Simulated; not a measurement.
Effect of the nuclear size on the francium ion Fr2+, [Hg] 6p5. All-electron calculation, Dirac Kohn-Sham, PBE, spin-unpolarised, spherical densities, finite nucleus; open shells fill j = l - 1/2 first; Fermi nuclear charge, rms radius 5.6951 fm. Program: a radial shooting solver on a logarithmic mesh with Libxc functionals. The rms radius is varied about that value; shifts are against it.

| rms radius (fm) | total energy shift (eV) | density at nucleus (e/bohr^3) | 1s1/2 shift (meV) | 2s1/2 shift (meV) | 5p1/2 shift (meV) | 6s1/2 shift (meV) | 6p1/2 shift (meV) | 6p3/2 shift (meV) | 7s1/2 (empty) shift (meV) |
|---|---|---|---|---|---|---|---|---|---|
| 4.7839 | -66.0 | 4.457e+06 | -25900 | -4150 | -0.225 | -9.59 | 0.416 | 1.03 | -1.76 |
| 5.1427 | -40.7 | 4.299e+06 | -16000 | -2560 | -0.142 | -5.92 | 0.256 | 0.633 | -1.08 |
| 5.6951 | 0 | 4.087e+06 | 0.000 | 0.000 | 0.000 | 0.000 | 0.000 | 0.000 | 0.000 |
| 5.9457 | 19.2 | 4e+06 | 7530 | 1200 | 0.070 | 2.78 | -0.120 | -0.298 | 0.510 |
| 7.0619 | 109 | 3.671e+06 | 43000 | 6870 | 0.422 | 15.9 | -0.683 | -1.70 | 2.91 |

Slopes of the eigenvalues against <r^2> in GHz/fm^2, as finite differences over the two radii next to the reference (eigenvalue slopes, not the field-shift constants of lines): 1s1/2 639000, 2s1/2 102000, 5p1/2 5.74, 6s1/2 236, 6p1/2 -10.2, 6p3/2 -25.3, 7s1/2 (empty) 43.3.

Timing: 5 timed runs behind this took 0.24 to 0.25 s of wall time each (median 0.25 s), on one thread (processor not recorded).
